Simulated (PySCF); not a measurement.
Relativistic effects on the NMR shieldings of SMILES C=CCC=[Se], C4H6Se

Geometry (Å), atoms numbered from 1 in this order:
```xyz
11

C    -1.459    1.102    0.173
C    -0.852   -0.084    0.168
C     0.526   -0.332    0.720
C     1.485   -0.695   -0.368
Se    2.965    0.151   -0.767
H    -0.983    1.990    0.601
H    -2.459    1.228   -0.249
H    -1.359   -0.948   -0.281
H     0.481   -1.188    1.423
H     0.895    0.542    1.274
H     1.198   -1.573   -0.967
```

Level of theory for the GIAO shieldings: PBE0/pcJ-1 (dyall-v2z on Se), no solvent, finite nuclei, PBE0-D3(BJ)/def2-SVP geometry (PySCF 2.14.0).

Equivalent atoms are averaged.

Isotropic shieldings, Schrödinger Hamiltonian:
```json
{"atoms": "Se5", "σ (ppm)": "-809"}
{"atoms": "C1", "σ (ppm)": "57.9"}
{"atoms": "C2", "σ (ppm)": "44.5"}
{"atoms": "C3", "σ (ppm)": "117.2"}
{"atoms": "C4", "σ (ppm)": "-106.9"}
{"atoms": "H6", "σ (ppm)": "25.81"}
{"atoms": "H7", "σ (ppm)": "25.92"}
{"atoms": "H8", "σ (ppm)": "24.89"}
{"atoms": "H9/H10", "σ (ppm)": "27.30"}
{"atoms": "H11", "σ (ppm)": "19.39"}
```

Q: Give the shieldings of the two-component calculation and the changes.

A: 
```tsv
atoms	place against the nearest atom past Zn	scalar change	spin change	σ, full (ppm)
Se5	itself	-144	+388	-565
C1	4 bonds away	+0.1	+1.1	59.1
C2	3 bonds away	0.0	+9.4	53.9
C3	2 bonds away	0.0	-11.3	105.9
C4	bonded	-1.8	+22.3	-86.4
H6	5 bonds away	0.00	-0.06	25.74
H7	5 bonds away	0.00	+0.16	26.07
H8	4 bonds away	0.00	+0.04	24.93
H9/H10	3 bonds away	-0.02	+2.08	29.37
H11	2 bonds away	-0.09	-7.05	12.24
```

Scalar change: spin-free X2C less non-relativistic. Spin change: spin–orbit X2C less spin-free X2C; at a heavy nucleus it also holds the spin-dependent field terms, which shield all compounds of the element alike (a few ppm at F already). Among H and C the largest spin change is at C4 (bonded): shielded by 22.3 ppm, so its chemical shift falls against a spin-free estimate.

Q: How much does spin–orbit coupling lower the total energy, and what happens to the HOMO–LUMO gap?

A: With screened-nuclear spin–orbit coupling the energy falls by 1.8 eV, nearly all of it in the cores of the heavy atoms; the gap stays at 3.77 eV.

Run times: 3 timed runs behind this (PBE0/pcJ-1 Se:dyall-v2z NMR shielding; inputs of 11 atoms) took 35 s to 2.4 min of wall time each, on one thread of Intel Xeon Platinum 8488C. The hosts were shared with other jobs.
